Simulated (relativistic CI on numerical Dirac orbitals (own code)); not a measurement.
Method of calculation: Dirac-Coulomb-Breit CI, separate exchange-only KLI orbitals for each configuration, a model potential for QED, unscaled Slater integrals (own radial code, finite nucleus).

The strongest absorption lines from the ground level of an ion, among the configurations computed and to levels below about 1950 eV (vacuum wavelength in Å, gf): 12.011 (0.13), 14.479 (0.55), 16.437 (0.055), 17.235 (0.58), 18.010 (0.44), 36.769 (4.9), 45.267 (0.2), 50.051 (8e-05).

(1) Which ion is it?
A. Pa⁴⁵⁺
B. Ra⁴²⁺
C. At³⁹⁺
D. Pb³⁶⁺

Results:

(1) C. At³⁹⁺ has 46 electrons and the ground level 4s2 4p6 4d10 1S_0; the strongest line goes to 4s2 4p6 4d9 4f 1P°_1. The pattern of lines fixes the number of electrons, and along that sequence the line energies rise steadily with the charge (about as its square where n changes within one kind of shell, about linearly where n is kept but much faster in heavy ions where fine structure, which grows about as Z⁴, sets the gap, and irregularly where shells cross), which fixes Z. Configurations outside the model, such as inner-shell arrays, can give stronger lines. At this charge energies of transitions that change n are usually good to better than 1 %, and those within a shell (Δn = 0) to a few per cent.

LS names give the leading component of a level, which can be under half, so a name can repeat, a term be missing and a line seem to break the LS rules.

The calculation behind this needed 1.9 s of wall time on one thread of Intel Xeon Platinum 8375C (Ice Lake). The host was shared, so the time is rough.
